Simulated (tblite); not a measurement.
C₅H₇O₂S (doublet state).
Z-matrix (Å and degrees, GFN2-xTB geometry), rows numbered from 1:
```
C 
C   1  1.2911
C   2  1.5032  1  126.26
S   3  1.8333  2  107.72  1   115.22
O   4  1.4382  3  107.77  2  -172.95
O   4  1.4368  3  108.43  2    57.81
C   4  1.7978  3  103.80  2   -57.40
C   7  1.3132  4  119.39  3  -105.20
H   1  1.0644  2  140.30  3     1.67
H   2  1.0848  1  121.29  3   177.93
H   3  1.0878  2  111.72  1  -128.92
H   3  1.0859  2  113.34  1    -2.77
H   7  1.0748  4  114.10  3    76.18
H   8  1.0781  7  123.21  4  -179.09
H   8  1.0782  7  119.23  4     0.21
```

Calculated harmonic vibrations of the isolated species, GFN2-xTB (tblite), most abundant isotopes, no scaling. Errors from tens to a few hundred cm⁻¹ against measured bands are possible. One conformer, not necessarily the lowest. Open shells enter through the occupations alone, without spin polarisation, and single modes of such species can be off by tens of per cent.

Harmonic wavenumbers (cm⁻¹): 36.9, 61.8, 80.0, 149.7, 205.0, 214.0, 306.8, 323.6, 372.8, 433.3, 462.8, 563.1, 609.1, 636.8, 694.4, 747.4, 833.6, 901.9, 912.8, 950.4, 990.3, 1013.9, 1028.5, 1099.9, 1130.7, 1177.0, 1220.4, 1253.2, 1362.0, 1403.0, 1685.2, 1710.4, 3000.6, 3004.8, 3033.4, 3087.0, 3115.1, 3130.3, 3199.2.

A = 2458, B = 1519, C = 1196 MHz; mass 131.017 u (most abundant isotopes); point group C1, symmetry number 1; spin multiplicity 2.

Q: Zero-point energy?

A: Half the sum of the wavenumbers: 23071 cm⁻¹ = 275.99 kJ/mol.

Q: Give the ideal-gas entropy at 500 K and 1 bar in the rigid-rotor, harmonic-oscillator model (classical rotation).

A: Translation 180.41, rotation 126.39, vibration 196.72, spin (R ln 2) 5.76: S = 509.3 J/(mol K).

Q: And Cp and H(500 K) − H(0)?

A: Cp = 209.92 J/(mol K), of which vibrations give 176.66 (their classical limit is 39 R = 324.3); H(500 K) − H(0) = 65.13 kJ/mol without the zero-point energy, 48.51 from vibrations.

Q: Which modes carry the vibrational entropy at 500 K?

A: 36.9 cm⁻¹: 26.96; 61.8 cm⁻¹: 22.68; 80.0 cm⁻¹: 20.54; 149.7 cm⁻¹: 15.38; 205.0 cm⁻¹: 12.82; 214.0 cm⁻¹: 12.48 J/(mol K); the other 33 give 85.85 together.

Q: What must be added to the electronic energy to get the Gibbs energy at 500 K and 1 bar?

A: ZPE + [H(500 K) − H(0)] − T·S = 275.99 + 65.13 − 254.64 = 86.48 kJ/mol.

Q: Blend soft modes into free rotors: weight 1/[1 + (100 cm⁻¹/ν̃)⁴] for the oscillator and the rest for a rotor with moment μB/(μ + B), μ = h/(8π²ν), B = 10⁻⁴⁴ kg m². What vibrational entropy results?

A: 177.84 J/(mol K) in place of 196.72, which changes −T·S at 500 K by +9.44 kJ/mol.

Q: How do the functions run with temperature in this model?

A: 
```tsv
T (K)	S (J/(mol K))	Cp (J/(mol K))	H − H(0) (kJ/mol)	G − H(0) (kJ/mol)	ln q(vib)
150	333.0	96.2	9.87	-40.09	3.37
250	391.0	133.8	21.38	-76.38	5.93
298.15	416.1	151.3	28.24	-95.81	7.13
400	465.3	184.1	45.38	-140.74	9.62
600	549.4	230.3	87.18	-242.47	14.28
900	651.4	271.6	163.02	-423.20	20.61
```

q(vib) and H(0) count from the zero-point level.

Hindered rotation and anharmonicity are outside this model. Other conformers, if any are populated, would add a mixing term that is left out. The structure is chiral; the term R ln 2 for an equal mix with its mirror image is left out.

Run time: the GFN2-xTB harmonic vibrations run behind this (15 atoms in its input) took 0.48 s of wall time on one thread of Arm Neoverse V1. The host was shared, so the time is rough.
